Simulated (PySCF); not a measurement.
# Spin-rotation constants: SMILES C1CO[SiH2]SCO1, C3H8O2SSi

Geometry:
```csv
atom,x (Å),y (Å),z (Å)
C1,-1.049,-0.773,-0.045
C2,0.132,-1.612,-0.530
O3,1.337,-1.079,-0.076
Si4,1.772,0.471,0.088
S5,0.505,1.556,1.472
C6,-0.951,1.567,0.357
O7,-0.898,0.532,-0.569
H8,-1.992,-1.201,-0.401
H9,-1.046,-0.749,1.050
H10,0.051,-2.635,-0.151
H11,0.134,-1.627,-1.626
H12,1.765,1.230,-1.153
H13,3.023,0.305,0.789
H14,-1.847,1.528,0.986
H15,-0.939,2.495,-0.215
```

Theory: GIAO B97-2/pcSseg-1 magnetisability, rotational g tensor and spin-rotation constants, non-relativistic, gas phase (PySCF). Geometry: GFN2-xTB.

Question: Give the nuclear spin-rotation constants along the inertial axes (H = +C I·J) beside the isotropic shieldings.

Answer: Rotational constants 2.5241, 1.9639, 1.2866 GHz. A star marks the isotopologue with that one atom substituted, in its own axes.
| atom | isotope | Caa (kHz) | Cbb (kHz) | Ccc (kHz) | mean (kHz) | σ (ppm) |
| --- | --- | --- | --- | --- | --- | --- |
| H8 | 1H | -0.158 | 0.041 | -0.149 | -0.089 | 28.0 |
| H9 | 1H | -0.151 | -0.204 | 0.020 | -0.112 | 27.4 |
| H10 | 1H | -0.073 | -0.218 | -0.016 | -0.102 | 27.8 |
| H11 | 1H | -0.146 | -0.218 | 0.025 | -0.113 | 27.8 |
| H12 | 1H | -0.233 | -0.154 | 0.073 | -0.104 | 26.1 |
| H13 | 1H | -0.238 | 0.071 | -0.092 | -0.086 | 27.1 |
| H14 | 1H | -0.232 | -0.032 | -0.050 | -0.104 | 27.3 |
| H15 | 1H | -0.161 | -0.184 | 0.037 | -0.103 | 26.4 |
| C1 | 13C* | 0.536 | 0.479 | 0.267 | 0.427 | 115.2 |
| C2 | 13C* | 0.565 | 0.366 | 0.307 | 0.413 | 118.2 |
| O3 | 17O* | -0.228 | -0.214 | -0.075 | -0.172 | 291.8 |
| Si4 | 29Si* | -1.390 | -1.202 | -0.804 | -1.132 | 379.3 |
| S5 | 33S* | 0.536 | 0.304 | 0.449 | 0.430 | 538.2 |
| C6 | 13C* | 0.426 | 0.488 | 0.340 | 0.418 | 110.8 |
| O7 | 17O* | -0.274 | -0.189 | -0.160 | -0.207 | 262.5 |

For the geometry as given, no vibrational averaging.

Question: How do the rotational constants and the g tensor change when H8, H9, H10, H11, H12, H13, H14, H15 are replaced by deuterium?

Answer: Constants 2.1811, 1.7496, 1.1530 GHz; g -0.0213, -0.0200, -0.0158, against -0.0245, -0.0222, -0.0176 before.

Timing: the PySCF run behind this (15 atoms in its input) took 35 s of wall time on one thread of Arm Neoverse V1, with a peak memory of 0.79 GiB. The host was shared, so the time is rough.
